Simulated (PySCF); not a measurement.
One ligand Y is varied and pulled off as a radical: Hf(F)3–Y. All species are isolated molecules in the gas phase. One relaxed conformer stands for each flexible species; it need not be the lowest. Multiplicities are imposed; where one is given, others were not computed. Strings in code marks are SMILES.

The HOMO–LUMO gap from two functionals at the same geometries (PBE-D3(BJ)/def2-SVP), both in PySCF: PBE-D3(BJ)/def2-TZVP and B3LYP-D3(BJ)/def2-TZVP. B3LYP has the VWN-RPA correlation part, as in Gaussian. 

| species | PBE-D3(BJ)/def2-TZVP (eV) |
|---|---|
| Y = Cl | 6.39 |
| Y = F ([Hf(F)4]) | 8.37 |
| Y = Br ([Hf(F)3(Br)]) | 5.71 |
| Y = OH | 7.08 |
| Y = CH3 ([Hf(F)3(CH3)]) | 5.49 |
| Y = N(CH3)2 ([Hf(F)3(N(CH3)2)]) | 4.29 |

Problem. What does B3LYP-D3(BJ)/def2-TZVP give for each?

Solution. 
- Y = Cl: 8.19
- Y = F ([Hf(F)4]): 10.50
- Y = Br ([Hf(F)3(Br)]): 7.36
- Y = OH: 8.93
- Y = CH3 ([Hf(F)3(CH3)]): 7.27
- Y = N(CH3)2 ([Hf(F)3(N(CH3)2)]): 6.04
Over these rows, drawn at random from the members with no instability flagged (it was tested for open shells, ions and some series alone), PBE minus B3LYP-D3(BJ): mean -1.83 eV, from -2.13 eV to -1.65 eV.
